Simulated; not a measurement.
Species: Co V. Configuration: [Ar] 3d4.5 4p0.5 (fractional occupations, a model configuration).

Calculated with a radial shooting solver on a logarithmic mesh with Libxc functionals: scalar-relativistic Kohn-Sham, OLYP, spin-unpolarised, spherical densities, finite nucleus; Fermi nuclear charge, rms radius 3.7875 fm.

Energy parts (hartree):
part                       energy
total                 -1388.85249
kinetic                1406.98943
electron-nucleus      -3270.96422
Hartree                 533.02379
exchange-correlation    -57.90149

Orbitals (lengths in bohr, moments of r in powers of bohr; <r^-3> diverges for s and p1/2; r(max) is where P^2 peaks; r(90%) holds 90 % of the orbital's charge):
| orbital | occ. | eigenvalue (hartree) | r(90%) | r(max) | <r^-3> |
|---|---|---|---|---|---|
| 1s | 2 | -281.5251 | 0.100 | 0.03679 | - |
| 2s | 2 | -35.66020 | 0.395 | 0.2131 | - |
| 2p | 6 | -30.91712 | 0.368 | 0.1721 | 549.2 |
| 3s | 2 | -6.18958 | 1.12 | 0.6627 | - |
| 3p | 6 | -4.81173 | 1.19 | 0.6691 | 74.25 |
| 3d | 4.5 | -2.61248 | 1.40 | 0.6324 | 7.744 |
| 4s | 0 | -1.71878 | 2.90 | 1.816 | - |
| 4p | 0.5 | -1.39487 | 3.28 | 2.020 | 10.18 |
| 4d | 0 | -0.94173 | 4.22 | 2.606 | 0.9280 |
| 5p | 0 | -0.70548 | 6.06 | 4.309 | 3.927 |
| 4f | 0 | -0.62237 | 5.37 | 3.388 | 0.04868 |

The highest occupied level is 4p at -37.956 eV. The configuration is held as typed, so some empty levels lie below it. The density falls to 0.001 e/bohr^3 at r = 3.10 bohr. The electron density at the nucleus is 1.736e+04 e/bohr^3 (large components only).

Timing: the calculation behind this took 0.11 s (wall time) on one thread (processor not recorded).
